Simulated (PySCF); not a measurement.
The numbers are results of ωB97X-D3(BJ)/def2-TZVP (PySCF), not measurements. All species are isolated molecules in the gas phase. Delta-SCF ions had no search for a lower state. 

Reference species (SMILES): `BrC(Br)(Br)Br` (neutral, multiplicity 1).

```
Item                                        Value
--------------------------------------  ---------
HOMO–LUMO gap                            10.44 eV
vertical ionisation energy (Delta-SCF)   10.66 eV
HOMO                                    -10.64 eV
```

Changed species: `BrCBr` (2 of 4 Br replaced by H; the reference has 0 of 4 Br replaced by H).

Q: What does the change do to the HOMO–LUMO gap, vertical ionisation energy (Delta-SCF) and HOMO?

A: the HOMO–LUMO gap goes up by 1.38 eV, to 11.82 eV; the vertical ionisation energy (Delta-SCF) rises by 0.04 eV, to 10.70 eV; the HOMO goes up by 0.11 eV, to -10.53 eV.
